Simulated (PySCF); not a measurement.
**Finite-field polarisability of Sn²⁺ (tin, charge +2)**

[Kr] 4d10 5s2, closed-shell 1S. Calculation: PySCF 2.14, in aug-cc-pwCVTZ-DK3 (10s9p7d4f1g, 109 functions); the spin-free X2C one-electron Hamiltonian (Gaussian nucleus). Frozen: [Kr] 4d10. Energy changes in a uniform field (μhartree):

```tsv
axis	F (au)	HF	MP2	CCSD	CCSD(T)
x	0.0033	-97.483	-94.865	-93.209	-93.209
x	0.0066	-389.949	-379.483	-372.867	-372.867
```

Question: Derive α along x at CCSD(T) from the two fields.

Answer: With ΔE = −αF²/2 − γF⁴/24, α = −(16 ΔE(F) − ΔE(2F))/(6F²) = 17.12 bohr³.

Question: And the mean polarisability at each level?

Answer: HF 17.90, MP2 17.42, CCSD 17.12, CCSD(T) 17.12 bohr³.
